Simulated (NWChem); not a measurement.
|  | SMILES | formula | geometry optimised at |
|---|---|---|---|
| A | [Cl][ZnH] | ZnHCl | PBE-D3(BJ)/def2-SVP |
| B | C=C[SiH2]F | C2H5FSi | PBE-D3(BJ)/def2-SVP |
| C | OBS | BH3SO | B3LYP/6-31G* (spherical d) |
| D | [MgH][F] | MgHF | PBE0/def2-SVP |

Question: Rank by static isotropic polarisability, lowest first, as NWChem gives it at PBE0/aug-cc-pVDZ. Flexible species stand in one conformer each, which need not be the lowest.

Answer: D (26.3 bohr³), A (39.1 bohr³), C (41.3 bohr³), B (53.4 bohr³)
